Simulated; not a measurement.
Q: Charge is removed step by step from the 7s up level of the neptunium ion Np+, starting from [Rn] 5f4 6d1 7s(up 1, down 0). Method: scalar-relativistic Kohn-Sham, r2SCAN, spin-polarised, spherical densities, finite nucleus; open shells are filled with parallel spins first (spin-orbit coupling, left out, can overturn this in heavy ions); meta-GGA in the generalised Kohn-Sham scheme; Fermi nuclear charge, rms radius 5.7436 fm; computed with a radial shooting solver on a logarithmic mesh with Libxc functionals. At the starting occupation the eigenvalue is -10.132 eV. Estimate the energy to remove one whole electron from this level, the eigenvalue at the end, and how far E(n) bends from a straight line.

A: Delta-SCF 12.576 eV; final eigenvalue -15.070 eV; the deviation from the straight line is -0.620 eV at 0.5 electron removed, the largest on the grid computed. Slater's transition state (half an electron removed) gives 12.583 eV. Integrating minus the eigenvalue over the occupation (Janak's theorem) gives 12.583 eV. In this scalar-relativistic scheme the density is built from large components alone, so the theorem holds only approximately. The mean slope of the eigenvalue, de/dn, is 4.94 eV per electron.

Timing: 5 timed runs behind this took 0.33 to 0.34 s of wall time each (median 0.34 s), on one thread (processor not recorded).
